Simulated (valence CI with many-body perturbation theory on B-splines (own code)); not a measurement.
# Cn XXXII: calculated level list

Calculated by configuration interaction combined with many-body perturbation theory (CI+MBPT): three valence electrons over a frozen Dirac-Fock core [Xe] 4f14 5d10, a basis of 7 s, 7 p, 7 d, 7 f, 4 g, 2 h functions for each j, with the one-electron correlation potential Σ1, the two-electron term Σ2, the three-electron term Σ3, Breit, model QED; selected CI, second order for the rest, scaled by the run's own slope (own B-spline code, finite nucleus).

The last digits are not significant, and no measured levels were compared; by estimate large intervals hold to a few tenths of a per cent, small ones and those within an open d or f shell to about a per cent. Excitations out of the core, of the other parity, are not computed and may begin above about 161 eV (a cautious bound); beyond it only levels of the ground parity were kept, without lifetimes. The start configuration was taken from a lighter ion of the sequence.

Levels 91 to 135 of 166, with energies above the lowest level, (5f5/2^3) J=9/2. "Leading %" is the weight of the configuration and term that name the level; weights of strongly mixed levels are sums over their largest components and can fall short. In the jj column 3d3/2^4 stands for four electrons in 3d with j = 3/2.

```tsv
No.	Configuration	Term	J	E (cm⁻¹)	Leading %	Second component	Leading jj
91	5f2.6p	2G°	9/2	697710	35	28 % 5f2.6p 2H°	5f7/2^2 6p1/2 (100 %)
92	5f2.6p	2I°	13/2	697920	38	25 % 5f2.6p 2K°	5f7/2^2 6p1/2 (94 %)
93	5f2.6p	2P°	3/2	717170	30	23 % 5f2.6p 2D°	5f7/2^2 6p1/2 (98 %)
94	5f2.6p	2F°	5/2	720630	38	30 % 5f2.6p 2D°	5f7/2^2 6p1/2 (98 %)
95	5f.6s.6p	4D	7/2	723660	38	28 % 5f.6s.6p 4F	5f7/2 6s 6p1/2 (99 %)
96	5f.6s.6p	2G	9/2	749510	39	33 % 5f.6s.6p 4G	5f7/2 6s 6p1/2 (99 %)
97	5f.6s.6p	2D	5/2	754200	41	32 % 5f.6s.6p 2F	5f7/2 6s 6p1/2 (98 %)
98	5f.6s.6p	2G	7/2	755100	44	28 % 5f.6s.6p 2F	5f7/2 6s 6p1/2 (99 %)
99	5f2.6p	2P°	1/2	761440	68	14 % 5f2.6p 4D°	5f7/2^2 6p1/2 (86 %)
100	6s2.6p	2P°	1/2	823420	88	10 % 5f2.6p 2P°	6s^2 6p1/2 (88 %)
101	5f.6p2	2F°	5/2	1105600	41	30 % 5f.6p2 4G°	5f5/2 6p1/2^2 (99 %)
102	5f.6p2	2F°	7/2	1184300	36	17 % 5f.6p2 4D°	5f7/2 6p1/2^2 (99 %)
103	6s.6p2	4P	1/2	1228400	50	31 % 6s.6p2 2S	6s 6p1/2^2 (99 %)
104	5f2.6p	4H°	7/2	1239800	36	21 % 5f2.6p 2G°	5f5/2^2 6p3/2 (99 %)
105	5f2.6p	2H°	9/2	1242400	33	31 % 5f2.6p 4H°	5f5/2^2 6p3/2 (98 %)
106	5f2.6p	4G°	5/2	1254500	72	20 % 5f2.6p 2F°	5f5/2^2 6p3/2 (99 %)
107	5f2.6p	2I°	11/2	1254600	38	31 % 5f2.6p 4I°	5f5/2^2 6p3/2 (98 %)
108	5f2.6p	4D°	1/2	1257900	66	29 % 5f2.6p 2P°	5f5/2^2 6p3/2 (98 %)
109	5f2.6p	4F°	3/2	1258900	30	26 % 5f2.6p 4D°	5f5/2^2 6p3/2 (97 %)
110	5f2.6p	2G°	7/2	1269700	28	24 % 5f2.6p 2F°	5f5/2^2 6p3/2 (97 %)
111	5f2.6p	4F°	5/2	1272900	34	16 % 5f2.6p 2D°	5f5/2^2 6p3/2 (94 %)
112	5f2.6p	4G°	9/2	1309600	42	29 % 5f2.6p 2H°	5f5/2 5f7/2 6p3/2 (100 %)
113	5f2.6p	4H°	11/2	1310500	44	16 % 5f2.6p 2H°	5f5/2 5f7/2 6p3/2 (98 %)
114	5f2.6p	4D°	3/2	1311700	30	20 % 5f2.6p 2P°	5f5/2^2 6p3/2 (82 %)
115	5f2.6p	4I°	13/2	1317800	68	18 % 5f2.6p 2I°	5f5/2 5f7/2 6p3/2 (98 %)
116	5f2.6p	4G°	7/2	1321600	37	28 % 5f2.6p 2G°	5f5/2 5f7/2 6p3/2 (99 %)
117	5f2.6p	4D°	3/2	1323200	38	37 % 5f2.6p 2D°	5f5/2 5f7/2 6p3/2 (93 %)
118	5f2.6p	2F°	7/2	1323200	33	20 % 5f2.6p 2G°	5f5/2 5f7/2 6p3/2 (98 %)
119	5f2.6p	4G°	11/2	1323800	38	23 % 5f2.6p 2I°	5f5/2 5f7/2 6p3/2 (96 %)
120	5f2.6p	2F°	5/2	1325800	37	36 % 5f2.6p 4D°	5f5/2 5f7/2 6p3/2 (99 %)
121	5f2.6p	2G°	9/2	1325900	30	28 % 5f2.6p 4F°	5f5/2 5f7/2 6p3/2 (99 %)
122	5f2.6p	2F°	5/2	1329200	32	15 % 5f2.6p 2D°	5f5/2 5f7/2 6p3/2 (97 %)
123	5f2.6p	4G°	9/2	1329400	46	39 % 5f2.6p 2G°	5f5/2 5f7/2 6p3/2 (98 %)
124	5f2.6p	2S°	1/2	1337000	39	22 % 5f2.6p 4P°	5f5/2 5f7/2 6p3/2 (98 %)
125	5f2.6p	2G°	7/2	1338400	31	28 % 5f2.6p 4F°	5f5/2 5f7/2 6p3/2 (98 %)
126	5f2.6p	2I°	13/2	1340600	65	20 % 5f2.6p 2K°	5f5/2 5f7/2 6p3/2 (98 %)
127	5f2.6p	2H°	11/2	1343200	42	34 % 5f2.6p 2I°	5f5/2 5f7/2 6p3/2 (95 %)
128	5f2.6p	2P°	3/2	1348000	34	26 % 5f2.6p 4S°	5f5/2 5f7/2 6p3/2 (89 %)
129	5f2.6p	4D°	7/2	1350900	46	19 % 5f2.6p 2G°	5f5/2 5f7/2 6p3/2 (97 %)
130	5f2.6p	4I°	15/2	1351300	51	48 % 5f2.6p 2K°	5f5/2 5f7/2 6p3/2 (84 %)
131	5f2.6p	2D°	5/2	1360500	42	15 % 5f2.6p 2F°	5f5/2 5f7/2 6p3/2 (95 %)
132	5f2.6p	4D°	5/2	1363900	50	36 % 5f2.6p 4P°	5f5/2 5f7/2 6p3/2 (99 %)
133	5f2.6p	2H°	9/2	1367600	54	34 % 5f2.6p 2G°	5f5/2 5f7/2 6p3/2 (86 %)
134	5f2.6p	2D°	3/2	1368800	51	19 % 5f2.6p 4P°	5f5/2 5f7/2 6p3/2 (94 %)
135	5f2.6p	2P°	1/2	1378500	60	16 % 5f2.6p 4P°	5f5/2 5f7/2 6p3/2 (91 %)
```

Where two levels of one J and parity lie close, their mixing, g and order are uncertain.

Timing: the calculation behind this took 95 s of wall time on one thread of Intel Xeon at 2.3 GHz. The host was shared with other jobs, which can slow a run.
